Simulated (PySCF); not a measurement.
Intended: Se (SMILES [Se+]), charge +1, quartet, BLYP/6-311G** (PySCF).

Here is a job for PySCF.
```python
from pyscf import gto, scf, dft

mol = gto.Mole()
mol.atom = '''
    Se    0.000000    0.000000    0.000000
'''
mol.basis = '6-311g**'
mol.charge = 1
mol.spin = 5
mol.verbose = 5
mol.build()

mf = dft.UKS(mol)
mf.xc = 'blyp'
mf.kernel()
```

It wrote (shortened):

```
PySCF version 2.14.0

[INPUT] verbose = 5
[INPUT] max_memory = 4000
[INPUT] num. atoms = 1
[INPUT] num. electrons = 33
[INPUT] charge = 1
[INPUT] spin (= nelec alpha-beta = 2S) = 5
[INPUT] symmetry False subgroup None
[INPUT] Mole.unit = angstrom
[INPUT] Symbol           X                Y                Z      unit          X                Y                Z       unit  Magmom
[...]
[INPUT] ---------------- BASIS SET ----------------
[INPUT] l, kappa, [nprim/nctr], expnt,             c_1 c_2 ...
[INPUT] Se
[...]
                                60850             0.0062331
                                13910             0.032071
                                3989              0.12636
                                1324              0.38899
                                487               0.54888
[...]
                                193.2             0.62227
                                82.19             0.25067
[...]
                                638.6             0.1818
                                203.8             0.86155
[...]
                                31.02             0.50541
                                13.05             0.26237
[...]
                                6.986             0.38419
                                3.234             0.60368
[...]
                                28.41             0.15459
                                9.863             0.42878
                                3.514             0.5862
[...]
nuclear repulsion = 0
number of shells = 18
number of NR pGTOs = 84
number of NR cGTOs = 44
basis = 6-311g**
ecp = {}

******** <class 'pyscf.dft.uks.UKS'> ********
method = UKS
initial guess = minao
damping factor = 0
level_shift factor = 0
DIIS = <class 'pyscf.scf.diis.CDIIS'>
diis_start_cycle = 1
diis_space = 8
diis_damp = 0
SCF conv_tol = 1e-09
SCF conv_tol_grad = None
SCF max_cycles = 50
direct_scf = True
direct_scf_tol = 1e-13
number electrons alpha = 19  beta = 14
XC library pyscf.dft.libxc version 7.1.2
    S. Lehtola, C. Steigemann, M. J. T. Oliveira, and M. A. L. Marques,  SoftwareX 7, 1–5 (2018)
XC functionals = blyp
    A. D. Becke,  Phys. Rev. A 38, 3098 (1988)
    C. Lee, W. Yang, and R. G. Parr,  Phys. Rev. B 37, 785 (1988)
    B. Miehlich, A. Savin, H. Stoll, and H. Preuss,  Chem. Phys. Lett. 157, 200 (1989)
radial grids:
    Treutler-Ahlrichs [JCP 102, 346 (1995); DOI:10.1063/1.469408] (M4) radial grids

becke partition: Becke, JCP 88, 2547 (1988); DOI:10.1063/1.454033
[...]
  5.11616822e-04  5.11616822e-04  6.07937343e-02  6.07937343e-02
  6.07937343e-02  6.07937343e-02  6.07937343e-02  1.24505943e+00
  1.24505943e+00  1.24505943e+00  2.40375051e+00  2.40375051e+00
  2.40375051e+00  2.40375051e+00  2.40375051e+00  5.85229104e+00
  6.14196310e+00  6.14196310e+00  6.14196310e+00  5.03788745e+01
  2.58894469e+02  2.58894469e+02  2.58894469e+02  9.57388074e+02]
multiplicity <S^2> = 8.7504438  2S+1 = 6.0001479
nelec by numeric integration = [19. 14.]
E1 = -3323.5740746088686  E2 = 923.2724543684845  Ecoul = 1010.0650686740378  Exc = -86.79261430555323
cycle= 7 E= -2400.30162024038  delta_E= -1.55e-11  |g|= 2.18e-07  |ddm|= 8.01e-06

  alpha mo_energy =
[-4.52794383e+02 -5.80050820e+01 -5.21663442e+01 -5.21663442e+01
 -5.21663442e+01 -8.11438444e+00 -6.10658723e+00 -6.10658723e+00
 -6.10658723e+00 -2.54634998e+00 -2.54634998e+00 -2.54634998e+00
 -2.54634998e+00 -2.54634998e+00 -1.12317138e+00 -7.04960070e-01
 -7.04960070e-01 -7.04960070e-01 -1.44524623e-01 -7.70041693e-02
 -7.70041693e-02 -7.70041693e-02 -7.17057220e-02 -7.17057220e-02
 -7.17057220e-02 -7.17057220e-02 -7.17057220e-02  1.14450865e+00
  1.14450865e+00  1.14450865e+00  2.31506613e+00  2.31506613e+00
  2.31506613e+00  2.31506613e+00  2.31506613e+00  5.80302834e+00
  6.06986494e+00  6.06986494e+00  6.06986494e+00  5.03629476e+01
  2.58883039e+02  2.58883039e+02  2.58883039e+02  9.57374317e+02]
  beta  mo_energy =
[-4.52782398e+02 -5.79983149e+01 -5.21564487e+01 -5.21564487e+01
 -5.21564487e+01 -8.09790093e+00 -6.08829720e+00 -6.08829720e+00
 -6.08829720e+00 -2.52291184e+00 -2.52291184e+00 -2.52291184e+00
 -2.52291184e+00 -2.52291184e+00 -9.84994234e-01 -5.69246914e-01
 -5.69246914e-01 -5.69246914e-01 -4.99657180e-02  5.11629553e-04
  5.11629555e-04  5.11629555e-04  6.07937787e-02  6.07937787e-02
  6.07937787e-02  6.07937787e-02  6.07937787e-02  1.24505948e+00
  1.24505948e+00  1.24505948e+00  2.40375057e+00  2.40375057e+00
  2.40375057e+00  2.40375057e+00  2.40375057e+00  5.85229110e+00
  6.14196316e+00  6.14196316e+00  6.14196316e+00  5.03788745e+01
  2.58894469e+02  2.58894469e+02  2.58894469e+02  9.57388074e+02]
multiplicity <S^2> = 8.7504438  2S+1 = 6.0001479
nelec by numeric integration = [19. 14.]
E1 = -3323.574075180887  E2 = 923.2724549405036  Ecoul = 1010.0650692893461  Exc = -86.79261434884242
Extra cycle  E= -2400.30162024038  delta_E= 9.09e-13  |g|= 4.76e-08  |ddm|= 1.01e-07
converged SCF energy = -2400.30162024038  <S^2> = 8.7504438  2S+1 = 6.0001479
```

Question: Why isn't this the intended calculation, and what should change?

Answer: The spin was typed as 5, another state of the same parity. The run ends without an error, but with the wrong result: -2400.30162 Eh against -2401.13969 Eh for the correct input (525.9 kcal/mol). Signs: electrons (alpha, beta) 19, 14 in place of 18, 15; <S^2> 8.75 in place of 3.75. Mend: spin=3.
```diff
 mol.charge = 1
-mol.spin = 5
+mol.spin = 3
 mol.build()
```
